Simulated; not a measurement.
A set of 12 reactions (substitution), with CCSD(T)/CBS values in kJ/mol:

| reaction | ΔE |
| --- | --- |
| `C[S][Hf]([OH])([F])[Cl]` + `O[SiH2]S[SiH3]` → `CO[SiH2]S[SiH3]` + `[OH][Hf]([F])([SH])[Cl]` | 33.0 |
| `C[CH2][Cd][CH2]C` + `[CH3][GeH]([SH])[Cl]` → `C[S][GeH]([CH3])[Cl]` + `C[CH2][Cd][CH3]` | -1.6 |
| `COC[SiH2]O` + NH₃ → `COCN` + `O[SiH3]` | 31.5 |
| `[CH3][AlH][O]CS` + `[SH][GeH3]` → `SC[S][GeH3]` + `[CH3][AlH][OH]` | -17.8 |
| `N[CH2][Zn][F]` + `N[SiH3]` → `NCN[SiH3]` + `[F][ZnH]` | 22.7 |
| `CCCC#CCCCC` + `O[Si](O)(O)O` → `CCO[Si](O)(O)O` + `CCC#CCCC` | 47.5 |
| `FC(F)CBr` + HBr → `BrCBr` + `FCF` | 42.8 |
| `[CH3][AlH][O]CS` + `CCN` → `CCNCS` + `[CH3][AlH][OH]` | -10.2 |
| `C=C(N)[SiH2][SiH3]` + `[OH][GeH3]` → `C=C(N)[O][GeH3]` + `[SiH3][SiH3]` | 36.3 |
| `C#CB(F)F` + `CN[SiH2]F` → `C#CN(C)[SiH2]F` + `FBF` | 87.0 |
| `C[SiH](F)CN` + `CC(O)(O)F` → `COC(C)(O)F` + `NC[SiH2]F` | 105.0 |
| `[CH3][AlH][O]CS` + `COCCO` → `COCCOC` + `[AlH2][O]CS` | 98.3 |

Gas-phase electronic energies from the program, PBE0-D4/def2-TZVP geometries. CCSD(T)/CBS is the MP2 limit (def2-TZVPP, def2-QZVPP) plus CCSD(T) − MP2 in def2-TZVPP, frozen cores. This one scheme is used for every species. DFT in def2-TZVPP. B3LYP here is the variant with VWN-RPA as its local correlation; programs differ in this. Elements past krypton have def2 core potentials. For Br, Cd, Ge, Hf outer-core shells are correlated without core-valence functions, which leaves a few kJ/mol of doubt a bond. Scalar relativity is left out up to krypton. Each species was taken in one conformer, which may not be the lowest. Close contacts that the SMILES don't draw, and that count in the energies: S···Al 2.56 Å in `[CH3][AlH][O]CS`; S···Al 2.54 Å in `[AlH2][O]CS`.

Question: Give the mean, mean absolute and largest difference (level minus CCSD(T)/CBS, kJ/mol) for: PBE-D4, PBE0-D4, ωB97M-V, PBE, r2SCAN, PBE0, B3LYP, HF/def2-TZVPP, SCS-MP2/def2-TZVPP, CCSD/def2-TZVPP, CCSD(T)/def2-TZVPP, HF/def2-QZVPP, HF/CBS(def2), CCSD/CBS(def2). (Best estimate.)

Answer: the program gave:
| level | mean | mean absolute | largest |
| --- | --- | --- | --- |
| PBE-D4 | -0.6 | 5.4 | 14.7 |
| PBE0-D4 | -0.5 | 5.0 | 13.9 |
| ωB97M-V | -1.0 | 3.8 | 8.1 |
| PBE | -0.5 | 5.6 | 15.5 |
| r2SCAN | 0.9 | 5.3 | 17.7 |
| PBE0 | -0.5 | 5.1 | 14.6 |
| B3LYP | -3.8 | 6.0 | -13.5 |
| HF/def2-TZVPP | -8.9 | 11.0 | -20.3 |
| SCS-MP2/def2-TZVPP | -3.0 | 3.5 | -6.6 |
| CCSD/def2-TZVPP | -2.2 | 4.2 | -7.8 |
| CCSD(T)/def2-TZVPP | -1.5 | 3.7 | 7.3 |
| HF/def2-QZVPP | -8.9 | 10.9 | -20.0 |
| HF/CBS(def2) | -8.9 | 10.9 | -20.0 |
| CCSD/CBS(def2) | -0.7 | 1.3 | -3.1 |

The largest T1 diagnostic in the set is 0.018, for `[F][ZnH]` (customary mark 0.02).

CCSD(T)/CBS is a level of theory with its own doubt, and the functionals carry their triple-zeta basis error, so these figures describe this set and don't rank the functionals.

Wall times of runs on species here (2 to 25 atoms): PBE-D4/def2-TZVPP single point (45 runs), 0.4 to 6.5 s each on 2 to 4 threads, plus one NVIDIA H100 GPU for 8 of the runs; wB97M-V/def2-TZVPP single point (45 runs), 1.3 to 23 s each on 2 to 4 threads, plus one NVIDIA H100 GPU for 8 of the runs; MP2/def2-QZVPP single point (34 runs), 2.9 to 45 s each on 2 to 4 threads, plus one NVIDIA H100 GPU for 9 of the runs; PBE0-D4/def2-TZVP vibrational analysis (28 runs), 3.5 s to 4.1 min each on 2 to 4 threads, plus one NVIDIA H100 GPU for 4 of the runs. They ran on various AMD EPYC, Arm Neoverse and Intel Xeon processors (where recorded). Some hosts and some GPUs were shared, so the times are rough. The program was a development build.
